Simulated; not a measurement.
Reactions of CH5ClOSi (`CO[SiH2]Cl`).

Program: an electronic-structure code. Geometries: PBE0-D4/def2-TZVP. ΔE: electronic, gas phase. CCSD(T)/CBS adds triple-zeta CCSD(T) − MP2 to the extrapolated MP2 energy (def2 sets, frozen cores). This one scheme is used for every species, atoms too. DFT in def2-TZVPP. B3LYP here is the variant with VWN-RPA as its local correlation; programs differ in this. Open shells (•) are unrestricted, without spin–orbit coupling. Spin–orbit coupling would lower the free atoms: a little for Cl. Each species was taken in one conformer, which may not be the lowest.

| reaction | B3LYP-D4 (kJ/mol) | HF/CBS(def2) (kJ/mol) |
| --- | --- | --- |
| `CO[SiH2]Cl` + `CO[SiH](F)S` → `CO[SiH](F)S[SiH2]Cl` + CH₃OH | 38 | 58 |
| `CO[SiH2]Cl` + `C[SiH2]O` → `C[SiH2]O[SiH2]Cl` + CH₃OH | -20 | -23 |
| `CO[SiH2]Cl` → CH₃OH + `[SiH]Cl` | 295 | 304 |
| `CO[SiH2]Cl` + `CN[SiH2]Cl` → `CN([SiH2]Cl)[SiH2]Cl` + CH₃OH | 42 | 57 |
| `CO[SiH2]Cl` + H₂S → `S[SiH2]Cl` + CH₃OH | 49 | 60 |
| `CO[SiH2]Cl` → Cl• + `CO[SiH2]`• | 469 | 377 |
| `CO[SiH2]Cl` → `[SiH3]Cl` + `C=O` | 206 | 193 |
| `CO[SiH2]Cl` + `NBO` → `NBO[SiH2]Cl` + CH₃OH | 2 | -3 |
| `CO[SiH2]Cl` → `CO[Si]Cl` + H₂ | 137 | 173 |
| `CO[SiH2]Cl` + `CC(=O)O` → `CO[SiH2]OC(C)=O` + HCl | 12 | 11 |

**Question.** Give the CCSD(T)/CBS values in the same order. (Best estimate.)

**Answer.** Computed: 35, -19, 302, 38, 46, 495, 213, 1, 150, 10 kJ/mol.

Largest T1 diagnostic: 0.015, for `C=O`.

Wall-clock times of runs on species here (2 to 15 atoms): PBE0-D4/def2-TZVPP single point (21 runs), 0.05 to 8.5 s each on 2 to 4 threads, plus one NVIDIA H100 GPU for 3 of the runs; PBE0-D4/def2-TZVP vibrational analysis (18 runs), 0.15 s to 5.6 min each on 2 to 4 threads. They ran on various AMD EPYC, Arm Neoverse and Intel Xeon processors (where recorded). Some hosts and some GPUs were shared, and the program was a development build.
